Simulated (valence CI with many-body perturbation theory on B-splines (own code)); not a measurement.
Energy levels of Lv¹⁰⁹⁺

Computed by configuration interaction combined with many-body perturbation theory (CI+MBPT): five valence electrons over a frozen Dirac-Fock core [He], a basis of 11 s, 11 p, 10 d, 8 f, 5 g, 2 h functions for each j, with the one-electron correlation potential Σ1 (screened to all orders), the two-electron term Σ2, the three-electron term Σ3, Breit, model QED; selected single and double excitations, second order for the rest, scaled by the run's own slope (own B-spline code, finite nucleus).

The last digits are not significant, and no measured levels were compared; by estimate large intervals hold to a few tenths of a per cent, small ones and those within an open d or f shell to about a per cent. Among the levels kept, up to 5200 cm⁻¹ of a level comes from second order outside the variational space, and about a tenth of that is noise between levels of different J, which matters for small intervals. The start configuration was taken from a lighter ion of the sequence.

Levels 91 to 107 of 107, with energies above the lowest level, (2s^2 2p1/2^2 2p3/2) J=3/2. "Leading %" is the weight of the configuration and term that name the level; weights of strongly mixed levels are sums over their largest components and can fall short. In the jj column 3d3/2^4 stands for four electrons in 3d with j = 3/2.

```tsv
No.	Configuration	Term	J	E (eV)	Leading %	Second component	g	Leading jj
91	2s2.2p2.6d	2D	5/2	39118	38	17 % 2s2.2p2.6d 4D	1.191	2s^2 2p1/2^2 6d5/2 (100 %)
92	2s2.2p2.6f	2F°	5/2	39125	43	29 % 2s2.2p2.6f 4G°	0.847	2s^2 2p1/2^2 6f5/2 (100 %)
93	2s2.2p2.6f	2F°	7/2	39168	39	17 % 2s2.2p2.6f 2G°	1.134	2s^2 2p1/2^2 6f7/2 (100 %)
94	2s2.2p2.6g	2G	7/2	39169	42	27 % 2s2.2p2.6g 4H	0.879	2s^2 2p1/2^2 6g7/2 (100 %)
95	2s2.2p2.6g	2G	9/2	39194	39	17 % 2s2.2p2.6g 4F	1.102	2s^2 2p1/2^2 6g9/2 (100 %)
96	2s2.2p2.6h	2H°	9/2	39194	42	26 % 2s2.2p2.6h 4I°	0.900	2s^2 2p1/2^2 6h9/2 (100 %)
97	2s2.2p2.6h	2H°	11/2	39211	39	18 % 2s2.2p2.6h 4G°	1.082	2s^2 2p1/2^2 6h11/2 (100 %)
98	2s.2p3.3d	4F°	9/2	39334	52	23 % 2s.2p3.3d 6D°	1.268	2s 2p1/2^2 2p3/2 3d5/2 (100 %)
99	2s.2p3.3d	2D°	5/2	39377	29	16 % 2s.2p3.3d 4P°	1.266	2s 2p1/2^2 2p3/2 3d5/2 (100 %)
100	2s.2p3.3d	4D°	7/2	39380	42	26 % 2s.2p3.3d 2F°	1.252	2s 2p1/2^2 2p3/2 3d5/2 (100 %)
101	2s.2p3.3d	2D°	3/2	39399	31	19 % 2s.2p3.3d 4D°	1.159	2s 2p1/2^2 2p3/2 3d5/2 (100 %)
102	2s.2p3.3d	2P°	1/2	39432	51	22 % 2s.2p3.3d 4D°	0.839	2s 2p1/2^2 2p3/2 3d5/2 (100 %)
103	2s.2p3.3d	2F°	7/2	39535	37	22 % 2s.2p3.3d 4D°	1.144	2s 2p1/2^2 2p3/2 3d5/2 (100 %)
104	2s.2p3.3d	2D°	5/2	39559	42	11 % 2s.2p3.3d 4D°	1.129	2s 2p1/2^2 2p3/2 3d5/2 (100 %)
105	2s.2p3.3d	2P°	3/2	39568	34	17 % 2s.2p3.3d 2D°	1.231	2s 2p1/2^2 2p3/2 3d5/2 (100 %)
106	2s2.2p2.7s	4P	1/2	39996	45	33 % 2s2.2p2.7s 2S	1.993	2s^2 2p1/2^2 7s (100 %)
107	2s2.2p2.7p	2P°	1/2	40007	48	37 % 2s2.2p2.7p 4D°	0.656	2s^2 2p1/2^2 7p1/2 (100 %)
```

The calculation behind this took 72 s on one thread of Arm Neoverse V1. The host was shared with other jobs, which can slow a run.
